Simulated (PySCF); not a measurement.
C2H7BOS2, singlet, geometry from GFN2-xTB; TPSS/6-31G (PySCF).

A correct input:

Input for PySCF:
```python
from pyscf import gto, scf, dft

mol = gto.M(
    atom='''
B    -0.02730853    0.07348952    0.60290982
O     0.41309489   -0.08083541    1.86114274
H    -0.10045601    0.30303612    2.57164702
S     0.95993645   -0.66023801   -0.72750035
C     2.31743675   -1.41235033    0.22371996
H     2.83540604   -0.63814581    0.77966736
H     2.98116411   -1.87589784   -0.49805086
H     1.90952997   -2.15459962    0.90160734
S    -1.55786501    0.98529494    0.23990582
C    -1.67185383    0.88466058   -1.57512286
H    -0.79657029    1.35114756   -2.01531868
H    -2.57335472    1.41603579   -1.86022900
H    -1.73057599   -0.15711286   -1.87308403
''',
    basis='6-31g',
    verbose=4,
)

mf = dft.RKS(mol)
mf.xc = 'tpss'
mf.kernel()
```

It converges to -976.92329 Eh.

Edit:
```diff
 mf = dft.RKS(mol)
-mf.xc = 'tpss'
+mf.xc = 'tpss,lyp'
 mf.kernel()
```

Q: What happens when this is run?

A: The correlation part of another functional was typed. The run ends without an error, but with the wrong result: -977.00026 Eh against -976.92329 Eh for the correct input (-48.30 kcal/mol). Signs: functional in use tpss,lyp in place of tpss.

Edit:
```diff
 mf = dft.RKS(mol)
-mf.xc = 'tpss'
+mf.xc = ',tpss'
 mf.kernel()
```

Q: Predict the outcome of the edited job.

A: A comma was put ahead of the name, which keeps the correlation part alone. The run ends without an error, but with the wrong result: -902.73136 Eh against -976.92329 Eh for the correct input (74.19 Eh). Signs: functional in use ,tpss in place of tpss.
